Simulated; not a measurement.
All-electron atom: Ts I in [Rn] 5f14 6d10 7s1 7p5 7d1 (a chosen configuration; the ground configuration is not known).

Method: Dirac Kohn-Sham, PBEsol, spin-unpolarised, spherical densities, point nucleus; open shells fill j = l - 1/2 first; computed with a radial shooting solver on a logarithmic mesh with Libxc functionals.

Energy parts (hartree):
part                        energy
total                  -53826.4780
kinetic                 85037.5001
electron-nucleus      -156817.4545
Hartree                 18718.1989
exchange-correlation     -764.7224

Orbitals (lengths in bohr, moments of r in powers of bohr; r(max) is where P^2 peaks):
| orbital | occ. | eigenvalue (hartree) | <r> | r(max) | small-component weight |
|---|---|---|---|---|---|
| 1s1/2 | 2 | -8050.647 | 0.008829 | 0.004493 | 2.37e-01 |
| 2s1/2 | 2 | -1676.088 | 0.03631 | 0.03121 | 5.91e-02 |
| 2p1/2 | 2 | -1623.054 | 0.02788 | 0.01966 | 5.92e-02 |
| 2p3/2 | 4 | -1102.131 | 0.04239 | 0.03281 | 4.26e-02 |
| 3s1/2 | 2 | -453.7091 | 0.09747 | 0.09109 | 2.07e-02 |
| 3p1/2 | 2 | -430.8900 | 0.09005 | 0.08271 | 2.07e-02 |
| 3p3/2 | 4 | -303.7096 | 0.1160 | 0.1080 | 1.57e-02 |
| 3d3/2 | 4 | -273.5644 | 0.09855 | 0.08130 | 1.56e-02 |
| 3d5/2 | 6 | -253.4632 | 0.1053 | 0.08724 | 1.47e-02 |
| 4s1/2 | 2 | -133.0069 | 0.2097 | 0.2026 | 8.16e-03 |
| 4p1/2 | 2 | -122.3266 | 0.2056 | 0.1974 | 8.03e-03 |
| 4p3/2 | 4 | -85.52983 | 0.2523 | 0.2434 | 6.13e-03 |
| 4d3/2 | 4 | -70.71343 | 0.2432 | 0.2293 | 5.89e-03 |
| 4d5/2 | 6 | -65.17209 | 0.2550 | 0.2406 | 5.53e-03 |
| 4f5/2 | 6 | -45.79608 | 0.2338 | 0.1952 | 5.17e-03 |
| 4f7/2 | 8 | -44.14194 | 0.2393 | 0.2000 | 5.02e-03 |
| 5s1/2 | 2 | -36.57383 | 0.4119 | 0.4018 | 3.18e-03 |
| 5p1/2 | 2 | -31.82110 | 0.4182 | 0.4053 | 3.05e-03 |
| 5p3/2 | 4 | -20.91984 | 0.5074 | 0.4899 | 2.26e-03 |
| 5d3/2 | 4 | -14.53731 | 0.5310 | 0.5025 | 2.01e-03 |
| 5d5/2 | 6 | -13.07165 | 0.5559 | 0.5249 | 1.87e-03 |
| 5f5/2 | 6 | -5.42958 | 0.6204 | 0.5519 | 1.44e-03 |
| 5f7/2 | 8 | -5.09390 | 0.6349 | 0.5636 | 1.39e-03 |
| 6s1/2 | 2 | -7.81631 | 0.8183 | 0.7807 | 1.03e-03 |
| 6p1/2 | 2 | -6.02190 | 0.8652 | 0.8150 | 9.19e-04 |
| 6p3/2 | 4 | -3.46927 | 1.080 | 1.003 | 6.08e-04 |
| 6d3/2 | 4 | -1.44763 | 1.302 | 1.148 | 4.16e-04 |
| 6d5/2 | 6 | -1.21506 | 1.385 | 1.212 | 3.68e-04 |
| 7s1/2 | 1 | -1.08073 | 1.837 | 1.659 | 2.17e-04 |
| 7p1/2 | 2 | -0.62413 | 2.130 | 1.861 | 1.58e-04 |
| 7p3/2 | 3 | -0.29678 | 2.898 | 2.472 | 8.16e-05 |
| 7d3/2 | 1 | -0.02369 | 7.275 | 4.821 | 1.15e-05 |
| 7d5/2 | 0 | -0.01974 | 8.125 | 5.969 | 8.53e-06 |

The highest occupied level is 7d3/2 at -0.645 eV. Summed over all electrons, <r^2> = 150.7 bohr^2, which gives a Langevin (diamagnetic) susceptibility term of -119 x 10^-6 cm^3/mol.

The calculation behind this took 0.25 s of wall time on one thread (processor not recorded).
